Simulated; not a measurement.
Values are calculated unless marked as measured or tabulated.
Question: These are the eigenvalues of the occupied orbitals of an atom or ion with whole-number occupations (eV). Level of theory: scalar-relativistic Kohn-Sham, PBE, spin-polarised, spherical densities, point nucleus (a radial shooting solver on a logarithmic mesh with Libxc functionals).

| orbital | eigenvalue |
|---|---|
| 1s up | -143061.3 |
| 1s down | -143061.2 |
| 2s up | -27697.82 |
| 2s down | -27697.72 |
| 2p up | -22212.62 |
| 2p down | -22212.52 |
| 3s up | -7226.201 |
| 3s down | -7224.934 |
| 3p up | -5734.512 |
| 3p down | -5733.153 |
| 3d up | -4617.403 |
| 3d down | -4616.309 |
| 4s up | -1977.883 |
| 4s down | -1977.045 |
| 4p up | -1492.961 |
| 4p down | -1492.264 |
| 4d up | -1067.411 |
| 4d down | -1066.620 |
| 4f up | -637.4748 |
| 4f down | -636.2344 |
| 5s up | -508.3227 |
| 5s down | -504.4641 |
| 5p up | -352.6631 |
| 5p down | -347.8317 |
| 5d up | -205.6876 |
| 5d down | -200.2131 |
| 6s up | -118.4684 |
| 6s down | -113.6999 |
| 6p up | -76.4798 |
| 6p down | -72.7335 |
| 5f up | -68.4009 |
| 6d up | -38.8117 |
| 7p up | -24.9071 |

Which element is it, and in what charge state? The configuration may be excited. Open shells, if any, are filled with parallel spins first.

Answer: Z = 100, fermium, charge +3: Fm3+ in [Rn] 5f7 6d1 7p3. The list shows which subshells hold electrons but not how many an open one holds; the 1s level, -5257.4 hartree, gives Z - s = 102.5 by -(Z - s)^2/2, which with screening and relativity narrows Z to a few neighbours, and the depths of the outer levels then fix element, charge and occupations together.

The run behind this took 0.36 s of wall time on one thread (processor not recorded).
